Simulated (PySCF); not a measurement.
F₂H₅NSSi₂. Atoms are numbered in the order given.

```xyz
11

Si     1.5978     0.1450    -0.1770
F      1.6471     1.7607    -0.1780
F      1.2119    -0.2646    -1.6984
S      0.1256    -0.5930     1.1109
Si    -1.5729    -0.2727    -0.2286
N     -3.0460    -0.1481     0.6424
H      2.9405    -0.3637     0.1514
H     -1.6666    -1.4463    -1.1293
H     -1.3020     0.9922    -0.9544
H     -3.2283     0.6483     1.2441
H     -3.5112    -0.9829     0.9828
```

Coordinates come from a ωB97X-D3(BJ)/def2-SVP optimisation. The structure was generated by enumeration, and PubChem lists no compound with its InChIKey, so it may never have been made. Other conformers were not sampled.

All values below come from CAM-B3LYP/def2-TZVP (PySCF).

ESP charges are fitted to the potential on shells at 1.4 to 2.0 van der Waals radii. Atomic charges (e):

| atom | ESP fit | Löwdin | meta-Löwdin | IAO |
|---|---|---|---|---|
| Si1 | 0.57 | -0.21 | 1.26 | 1.39 |
| F2 | -0.25 | 0.00 | -0.50 | -0.54 |
| F3 | -0.27 | 0.00 | -0.50 | -0.54 |
| S4 | -0.32 | 0.29 | -0.44 | -0.49 |
| Si5 | 0.67 | -0.02 | 0.75 | 0.90 |
| N6 | -1.04 | -0.27 | -0.73 | -0.85 |
| H7 | -0.02 | -0.05 | -0.11 | -0.15 |
| H8 | -0.10 | -0.04 | -0.10 | -0.13 |
| H9 | -0.07 | -0.03 | -0.10 | -0.14 |
| H10 | 0.41 | 0.16 | 0.24 | 0.27 |
| H11 | 0.42 | 0.16 | 0.24 | 0.27 |

Computed Mayer and Wiberg (Löwdin basis) orders of the bonds:
```json
[
 {"bond": "Si1–F2", "Mayer": "1.11", "Wiberg": "1.71"},
 {"bond": "Si1–F3", "Mayer": "1.07", "Wiberg": "1.68"},
 {"bond": "Si1–S4", "Mayer": "1.23", "Wiberg": "1.64"},
 {"bond": "S4–Si5", "Mayer": "0.99", "Wiberg": "1.38"},
 {"bond": "Si5–N6", "Mayer": "1.16", "Wiberg": "1.59"},
 {"bond": "Si1–H7", "Mayer": "0.95", "Wiberg": "0.94"},
 {"bond": "Si5–H8", "Mayer": "0.96", "Wiberg": "0.94"},
 {"bond": "Si5–H9", "Mayer": "0.95", "Wiberg": "0.92"},
 {"bond": "N6–H10", "Mayer": "0.92", "Wiberg": "0.95"},
 {"bond": "N6–H11", "Mayer": "0.92", "Wiberg": "0.95"}
]
```
